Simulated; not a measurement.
The numbers below are computed, except where a source is named.
Am4+, 91 electrons, occupied as [Rn] 5f5 (the NIST ground configuration).

Level of theory: scalar-relativistic Kohn-Sham, r2SCAN, spin-polarised, spherical densities, finite nucleus; open shells are filled with parallel spins first (spin-orbit coupling, left out, can overturn this in heavy ions); meta-GGA in the generalised Kohn-Sham scheme; Fermi nuclear charge, rms radius 5.9048 fm (a radial shooting solver on a logarithmic mesh with Libxc functionals).

Energy parts (hartree):
total: -30367.0193
kinetic: 36161.9551
electron-nucleus: -77135.4217
Hartree: 11105.6374
exchange-correlation: -499.1901

Orbitals (lengths in bohr, moments of r in powers of bohr; <r^-3> diverges for s and p1/2):
| orbital | occ. | eigenvalue (hartree) | <r> | <r^-3> |
|---|---|---|---|---|
| 1s down | 1 | -4615.081 | 0.01301 | - |
| 1s up | 1 | -4615.081 | 0.01301 | - |
| 2s down | 1 | -876.3813 | 0.05458 | - |
| 2s up | 1 | -876.3809 | 0.05458 | - |
| 2p down | 3 | -720.3109 | 0.05131 | 54530 |
| 2p up | 3 | -720.3109 | 0.05131 | 54530 |
| 3s up | 1 | -225.3739 | 0.1408 | - |
| 3s down | 1 | -225.3417 | 0.1408 | - |
| 3p up | 3 | -182.2357 | 0.1458 | 13420 |
| 3p down | 3 | -182.2019 | 0.1458 | 13430 |
| 3d up | 5 | -146.4493 | 0.1329 | 1443 |
| 3d down | 5 | -146.4237 | 0.1329 | 1443 |
| 4s up | 1 | -60.03000 | 0.3039 | - |
| 4s down | 1 | -60.01501 | 0.3040 | - |
| 4p up | 3 | -45.90487 | 0.3284 | 3592 |
| 4p down | 3 | -45.89531 | 0.3284 | 3589 |
| 4d up | 5 | -32.22897 | 0.3403 | 354.9 |
| 4d down | 5 | -32.21695 | 0.3403 | 354.6 |
| 4f up | 7 | -18.00062 | 0.3339 | 80.24 |
| 4f down | 7 | -17.97413 | 0.3338 | 80.20 |
| 5s up | 1 | -14.83154 | 0.6287 | - |
| 5s down | 1 | -14.73898 | 0.6265 | - |
| 5p up | 3 | -10.42124 | 0.7075 | 867.9 |
| 5p down | 3 | -10.29156 | 0.7046 | 880.2 |
| 5d up | 5 | -5.86919 | 0.8213 | 71.72 |
| 5d down | 5 | -5.70939 | 0.8187 | 72.81 |
| 6s up | 1 | -3.48121 | 1.349 | - |
| 6s down | 1 | -3.35296 | 1.369 | - |
| 6p up | 3 | -2.34295 | 1.617 | 159.9 |
| 6p down | 3 | -2.25513 | 1.645 | 150.2 |
| 5f up | 5 | -1.69466 | 1.173 | 8.677 |
| 5f down | 0 | -1.53544 | 1.196 | 8.502 |
| 6d up | 0 | -1.24561 | 2.185 | 9.321 |
| 6d down | 0 | -1.18256 | 2.209 | 9.011 |
| 7s up | 0 | -1.13736 | 2.898 | - |
| 7s down | 0 | -1.07594 | 2.937 | - |
| 7p up | 0 | -0.84895 | 3.561 | 33.11 |

The highest occupied level is 5f up at -46.114 eV. Spin moment in Bohr magnetons: 5.

The calculation behind this needed 0.42 s on one thread (processor not recorded).
